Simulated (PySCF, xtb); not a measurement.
Al(Cl)2(Me)(NH3) (CH6AlCl2N), SMILES N.[Cl][Al]([Cl])[CH3] (of its parts, which are bonded in the computed structure), neutral, multiplicity 1.

Harmonic wavenumbers (cm⁻¹) from xtb with GFN2-xTB at its own minimum, in rising order: 76, 95, 99, 107, 123, 133, 172, 317, 393, 401, 414, 532, 584, 635, 644, 1210, 1342, 1473, 1483, 1484, 1487, 2945, 2956, 2968, 3387, 3410, 3418.

Problem. What does PBE-D3(BJ)/def2-SVP in PySCF give at its own minimum? (Estimate from the structure and the level; the computed values follow.)

Solution. 94, 107, 121, 127, 153, 160, 187, 394, 437, 489, 563, 594, 649, 700, 701, 1159, 1173, 1377, 1385, 1556, 1573, 2962, 3057, 3061, 3363, 3486, 3501. Paired by order, the mean absolute difference is 64 cm⁻¹ and the zero-point energies are 46.2 and 47.4 kcal/mol.
